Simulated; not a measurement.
Species: Pr+. Configuration: [Xe] 4f(up 2.625, down 0.375) 6s(up 0.5, down 0.5) (fractional occupations, a model configuration).

Calculated with a radial shooting solver on a logarithmic mesh with Libxc functionals: scalar-relativistic Kohn-Sham, r2SCAN, spin-polarised, spherical densities, finite nucleus; meta-GGA in the generalised Kohn-Sham scheme; Fermi nuclear charge, rms radius 4.8919 fm.

Energy parts (eV):
| part | energy |
|---|---|
| total | -251371.64 |
| kinetic | 266966.70 |
| electron-nucleus | -609484.45 |
| Hartree | 97028.59 |
| exchange-correlation | -5882.48 |

Orbitals (lengths in bohr, moments of r in powers of bohr; r(max) is where P^2 peaks):
orbital,occ.,eigenvalue (eV),<r^4>,<r^2>,r(max),<1/r>
1s up,1,-41886.28,1.648e-06,0.0007899,0.01541,64.68
1s down,1,-41886.28,1.648e-06,0.0007899,0.01541,64.68
2s up,1,-6762.931,0.0002700,0.01253,0.08721,14.94
2s down,1,-6762.947,0.0002700,0.01253,0.08721,14.94
2p up,3,-6048.631,0.0001985,0.01001,0.07028,14.11
2p down,3,-6048.640,0.0001985,0.01001,0.07028,14.11
3s up,1,-1471.232,0.01081,0.08448,0.2487,5.447
3s down,1,-1470.553,0.01079,0.08442,0.2487,5.448
3p up,3,-1243.707,0.01132,0.08460,0.2436,5.145
3p down,3,-1243.025,0.01130,0.08454,0.2436,5.147
3d up,5,-924.4570,0.009371,0.07219,0.2008,4.873
3d down,5,-923.9177,0.009347,0.07211,0.2007,4.875
4s up,1,-301.1101,0.2787,0.4377,0.5793,2.260
4s down,1,-299.1024,0.2782,0.4374,0.5790,2.261
4p up,3,-226.4067,0.3666,0.4948,0.6046,2.084
4p down,3,-224.3446,0.3661,0.4943,0.6043,2.085
4d up,5,-119.2096,0.6199,0.6151,0.6359,1.817
4d down,5,-117.0695,0.6219,0.6151,0.6354,1.818
4f up,2.625,-7.3884,11.62,1.835,0.6911,1.197
4f down,0.375,-5.4902,18.09,2.133,0.6925,1.165
5s up,1,-46.6251,9.640,2.555,1.354,0.8744
5s down,1,-45.3730,10.07,2.608,1.362,0.8637
5p up,3,-28.4847,18.64,3.474,1.530,0.7438
5p down,3,-27.5416,19.67,3.560,1.542,0.7331
6s up,0.5,-8.0226,541.9,19.26,3.704,0.3007
6s down,0.5,-7.8211,598.5,20.23,3.803,0.2929

The highest occupied level is 4f down at -5.490 eV. The electron density at the nucleus is 4.334e+05 e/bohr^3 (large components only). Spin moment in Bohr magnetons: 2.25.

Time and hardware: the calculation behind this needed 0.35 s (wall time) on one thread (processor not recorded).
